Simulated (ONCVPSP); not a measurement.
**LDA (Perdew-Wang 92) ONCV dataset for titanium, scalar-relativistic all-electron reference.**

Input for ONCVPSP 4.0.1:

```
# ATOM AND REFERENCE CONFIGURATION
# atsym  z   nc   nv     iexc    psfile
  Ti 22.00    5    2  -001012      upf
#
#   n    l    f
    1    0    2.00
    2    0    2.00
    2    1    6.00
    3    0    2.00
    3    1    6.00
    3    2    2.00
    4    0    2.00
#
# PSEUDOPOTENTIAL AND OPTIMIZATION
# lmax
    3
#
#   l,   rc,      ep,       ncon, nbas, qcut
    0    2.60    0.00    3    6    2.10
    1    2.05    0.37    3    6    4.60
    2    2.60    0.00    4    9    5.00
    3    2.20    0.10    5    9    5.50
#
# LOCAL POTENTIAL
# lloc, lpopt,  rc(5),   dvloc0
    4    1    1.65    1.00
#
# VANDERBILT-KLEINMAN-BYLANDER PROJECTORs
# l, nproj, debl
    0    1    1.30
    1    1    1.70
    2    2    4.00
    3    2    2.50
#
# MODEL CORE CHARGE
# icmod, fcfact, rcfact
    0    0.00    0.00
#
# LOG DERIVATIVE ANALYSIS
# epsh1, epsh2, depsh
   -2.00    5.00    0.02
#
# OUTPUT GRID
# rlmax, drl
    6.00    0.01
#
# TEST CONFIGURATIONS
# ncnf
    4
# nvcnf
#   n    l    f
    2
    3    2    2.00
    4    0    1.00
#
    2
    3    2    2.00
    4    0    0.00
#
    2
    3    2    1.00
    4    0    0.00
#
    2
    3    2    1.00
    4    0    2.00
#
```

Command:

```bash
oncvpsp.x < Ti.dat > Ti.out
```

Resulting log (shortened: citation, most of the input echo, consistency checks and plot data are left out):

```
ONCVPSP  (Optimized Norm-Conservinng Vanderbilt PSeudopotential)
scalar-relativistic version 4.0.1

#   n    l    f        energy (Ha)
    1    0    2.00    -1.7845688E+02
    2    0    2.00    -1.9677955E+01
    2    1    6.00    -1.6315622E+01
    3    0    2.00    -2.2882850E+00
    3    1    6.00    -1.4255109E+00
    3    2    2.00    -1.6405499E-01
    4    0    2.00    -1.6882006E-01

Reference configufation results
  iterations    25
  all-electron total energy (Ha)   -8.51724606D+02

Begin loop to  construct optimized pseudo wave functions
and semi-local pseudopoentials for all angular momenta

Calculating optimized projector #   1

 for l=   0

    Fraction of norm inside rc  0.266981
    Optimizing pswf for qcut=   2.10 a_B^-1,  ecut=   2.20 Ha
    Residual kinetic energy error=  2.13D-03 Ha

    Energy error per electron        Cutoff
         Ha          eV             Ha
         0.01000     0.27211        1.35
         0.00100     0.02721        2.97
         0.00010     0.00272       11.35
         0.00001     0.00027       19.21

   Wellstate for l =  1  n =  5
     eigenvalue =   0.3700
     asymptotic potential =   0.8700
     half-point radius =  7.5590

Calculating optimized projector #   1

 for l=   1

    Fraction of norm inside rc  0.072698
    Optimizing pswf for qcut=   4.60 a_B^-1,  ecut=  10.58 Ha
    Residual kinetic energy error=  4.63D-04 Ha

    Energy error per electron        Cutoff
         Ha          eV             Ha
         0.01000     0.27211        4.85
         0.00100     0.02721        9.34
         0.00010     0.00272       26.73
         0.00001     0.00027       59.07

   Wellstate for l =  2  n =  7
     eigenvalue =   3.8359
     asymptotic potential =   4.3359
     half-point radius =  4.6273

Calculating optimized projector #   1

 for l=   2

    Fraction of norm inside rc  0.866049
    Optimizing pswf for qcut=   5.00 a_B^-1,  ecut=  12.49 Ha
    Residual kinetic energy error=  2.34D-04 Ha

    Energy error per electron        Cutoff
         Ha          eV             Ha
         0.01000     0.27211        9.48
         0.00100     0.02721       11.35
         0.00010     0.00272       20.69
         0.00001     0.00027       45.84

Calculating optimized projector #   2

 for l=   2

    Fraction of norm inside rc  0.174180
    Optimizing pswf for qcut=   5.00 a_B^-1,  ecut=  12.49 Ha
    Residual kinetic energy error=  3.40D-02 Ha

    Energy error per electron        Cutoff
         Ha          eV             Ha
         0.01000     0.27211       20.47
         0.00100     0.02721       55.52
         0.00010     0.00272       67.29
         0.00001     0.00027       99.01

   Wellstate for l =  3  n =  4
     eigenvalue =   0.1000
     asymptotic potential =   0.6000
     half-point radius = 23.9182

   Wellstate for l =  3  n =  6
     eigenvalue =   2.6000
     asymptotic potential =   3.1000
     half-point radius =  4.5502

Calculating optimized projector #   1

 for l=   3

    Fraction of norm inside rc  0.000176
    Optimizing pswf for qcut=   5.49 a_B^-1,  ecut=  15.09 Ha
    Residual kinetic energy error=  1.76D-08 Ha

    Energy error per electron        Cutoff
         Ha          eV             Ha
         0.01000     0.27211        0.25
         0.00100     0.02721        0.50
         0.00010     0.00272        1.33
         0.00001     0.00027        3.91

Calculating optimized projector #   2

 for l=   3

    Fraction of norm inside rc  0.208433
    Optimizing pswf for qcut=   5.49 a_B^-1,  ecut=  15.09 Ha
    Residual kinetic energy error=  2.23D-03 Ha

    Energy error per electron        Cutoff
         Ha          eV             Ha
         0.01000     0.27211       12.13
         0.00100     0.02721       16.92
         0.00010     0.00272       49.44
         0.00001     0.00027       79.86

Construct Vanderbilt / Kleinmman-Bylander projectors

B matrix Hermiticity error, ll=   2
   1   2   -1.1093E-04

  Orthonormal projector coefficients -3.4590E+00 -1.6103E+00

B matrix Hermiticity error, ll=   3
   1   2   -1.4735E-06

  Orthonormal projector coefficients -2.4139E+00 -4.4076E-01

Pseudoatom total energy   -3.198581

Diagnostic tests using Vanderbilt-Kleinman-Bylander pseudopotentials
  1 or more projectors used as specified by nproj input data

   l    rcore       rmatch      e in        delta e   norm test  slope test

   0   2.6146512   2.6940377  -0.1688201   0.0000121   1.0000198   0.9994562

   1   2.0582330   2.1207254   0.3700000  -0.0003877   0.9999134   0.9999134

   2   2.6146512   2.6940377  -0.1640550  -0.0000009   0.9999712   0.9999730
   2   2.6146512   2.6940377   3.8359450   0.0000600   1.0000263   1.0000263

   3   2.2114153   2.2785586   0.1000000   0.0000064   1.0000140   1.0000140
   3   2.2114153   2.2785586   2.6000000   0.0000002   1.0001630   1.0001630

 Testing for bound ghosts
   n   l    E NL Schr. Eq   E Basis Diag.   E Cutoff

   1   0       -0.168808       -0.164565     10.99

   2   1       -0.059548        0.002456     22.54

   3   2       -0.164056       -0.163817     64.90

 Testing for highly-localized positive-energy ghosts
       l    <radius>/rc     E Basis Diag.   E Cutoff

       0        0.392641        0.036870     10.99  WARNING - GHOST(+)

       1        0.968006        1.125567     22.54  WARNING - GHOST(+)

Test configuration 0

   n   l     f        eae           eps        diff
   1   0  2.0000 -178.45687637
   2   0  2.0000  -19.67795495
   2   1  6.0000  -16.31562159
   3   0  2.0000   -2.28828505
   3   1  6.0000   -1.42551092
   3   2  2.0000   -0.16405499   -0.16405586   -8.63D-07
   4   0  2.0000   -0.16882006   -0.16880792    1.21D-05

    Total energies and differences
      AE_ref= -8.51724606D+02  AE_tst= -8.51724606D+02  dif=  0.00D+00
      PS_ref= -3.19858121D+00  PS_tst= -3.19858121D+00  dif=  2.22D-15
      PSP excitation error= -2.22D-15

Test configuration 1

   n   l     f        eae           eps        diff
   1   0  2.0000 -178.73136222
   2   0  2.0000  -19.94720071
   2   1  6.0000  -16.58532779
   3   0  2.0000   -2.55900775
   3   1  6.0000   -1.69622116
   3   2  2.0000   -0.42781689   -0.42555280    2.26D-03
   4   0  1.0000   -0.38931355   -0.38719816    2.12D-03

    Total energies and differences
      AE_ref= -8.51724606D+02  AE_tst= -8.51447921D+02  dif=  2.77D-01
      PS_ref= -3.19858121D+00  PS_tst= -2.92278441D+00  dif=  2.76D-01
      PSP excitation error=  8.88D-04

Test configuration 2

   n   l     f        eae           eps        diff
   1   0  2.0000 -179.05615175
   2   0  2.0000  -20.26433794
   2   1  6.0000  -16.90312419
   3   0  2.0000   -2.87616906
   3   1  6.0000   -2.01267984
   3   2  2.0000   -0.73231406   -0.73451691   -2.20D-03

    Total energies and differences
      AE_ref= -8.51724606D+02  AE_tst= -8.50941027D+02  dif=  7.84D-01
      PS_ref= -3.19858121D+00  PS_tst= -2.41826507D+00  dif=  7.80D-01
      PSP excitation error=  3.26D-03

Test configuration 3

   n   l     f        eae           eps        diff
   1   0  2.0000 -179.69203829
   2   0  2.0000  -20.93074979
   2   1  6.0000  -17.56673171
   3   0  2.0000   -3.48197900
   3   1  6.0000   -2.60642134
   3   2  1.0000   -1.28396954   -1.22021989    6.37D-02

    Total energies and differences
      AE_ref= -8.51724606D+02  AE_tst= -8.49941690D+02  dif=  1.78D+00
      PS_ref= -3.19858121D+00  PS_tst= -1.44255986D+00  dif=  1.76D+00
      PSP excitation error=  2.69D-02

Test configuration 4

psatom: WARNING lschvkbb convergence error n,l,iter=   3   2   1
ea(ii),et,emin,emax -5.927818E-01 -5.335037E-01 -5.335037E-01 -5.335037E-01
run_config: WARNING for fully non-local PS atom, stg. 2
 WARNING no output for configuration 5
```

The run took about 4.3 s on one core of a shared server CPU.
